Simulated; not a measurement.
Ta, 73 electrons, occupied as [Xe] 4f14 5d3 6s2 (the NIST ground configuration). All-electron calculation, Dirac Kohn-Sham, PBE, spin-unpolarised, spherical densities, point nucleus; open shells fill j = l - 1/2 first. Program: a radial shooting solver on a logarithmic mesh with Libxc functionals.

Normalised radial functions P(r) = r R(r) (large component), r in bohr:

r,6p1/2
0.002885,0.0043
0.004662,0.0078
0.007535,0.0144
0.01218,0.0258
0.01952,0.0421
0.03155,0.0566
0.05099,0.0458
0.0824,-0.0159
0.1321,-0.0805
0.2135,-0.0119
0.345,0.1185
0.5575,-0.0118
0.8939,-0.2033
1.445,-0.0297
2.334,0.3459
3.773,0.5031
6.048,0.3411
9.775,0.1092
15.8,0.0130

6p1/2 (empty): eigenvalue -1.666 eV, 4 radial nodes at r = 0.0749, 0.222, 0.545, 1.50 bohr, <r> = 4.63 bohr, 90 % of the charge inside 7.16 bohr.

Cost: the run behind this took 0.34 s of wall time on one thread (processor not recorded).
